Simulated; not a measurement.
Species: the manganese ion Mn2+. Configuration: [Ar] 3d5 (the NIST ground configuration). All-electron calculation, scalar-relativistic Kohn-Sham, r2SCAN, spin-unpolarised, spherical densities, finite nucleus; meta-GGA in the generalised Kohn-Sham scheme; Fermi nuclear charge, rms radius 3.7057 fm. Program: a radial shooting solver on a logarithmic mesh with Libxc functionals.

Local quantities along the radius. ELF = 1/(1 + alpha^2) is the electron localisation function; alpha = (tau - tau_W)/tau_unif compares the Pauli kinetic energy density with that of the uniform gas. tau is taken from the large components.

r (bohr),ELF,alpha
0.003012,1.000,0.01607
0.003451,1.000,0.01638
0.003954,1.000,0.01680
0.00453,1.000,0.01734
0.00519,1.000,0.01802
0.005946,1.000,0.01887
0.006812,1.000,0.01994
0.007805,1.000,0.02127
0.008871,0.999,0.02282
0.01016,0.999,0.02489
0.01164,0.999,0.02752
0.01334,0.999,0.03091
0.01528,0.999,0.03533
0.01751,0.998,0.04119
0.02006,0.998,0.04913
0.02298,0.996,0.06011
0.02633,0.994,0.07570
0.03017,0.990,0.09843
0.03456,0.983,0.1325
0.0396,0.967,0.1850
0.04537,0.933,0.2676
0.05197,0.863,0.3991
0.05955,0.732,0.6045
0.06822,0.550,0.9040
0.07816,0.383,1.270
0.08955,0.289,1.568
0.1026,0.279,1.608
0.1175,0.349,1.365
0.1347,0.489,1.022
0.153,0.637,0.7554
0.1753,0.753,0.5721
0.2009,0.815,0.4759
0.2302,0.831,0.4506
0.2637,0.796,0.5064
0.3021,0.668,0.7053
0.3461,0.412,1.195
0.3965,0.199,2.006
0.4543,0.154,2.345
0.5205,0.261,1.682
0.5963,0.507,0.9851
0.6832,0.700,0.6541
0.7827,0.777,0.5360
0.8967,0.785,0.5238
1.027,0.745,0.5853
1.177,0.653,0.7284
1.348,0.505,0.9900
1.545,0.326,1.440
1.77,0.175,2.168
2.028,0.085,3.273
2.323,0.041,4.852
2.641,0.020,7.010
3.025,0.009,10.71
3.466,0.003,17.59
3.971,0.001,32.09
4.549,0.000,66.53
5.212,0.000,159.9
5.971,0.000,454.7

On this mesh the ELF has minima near r = 0.10, 0.45 bohr, which separate the shells, and maxima near 0.23 (0.83), 0.90 (0.78).

Timing: the calculation behind this needed 0.11 s on one thread (processor not recorded).
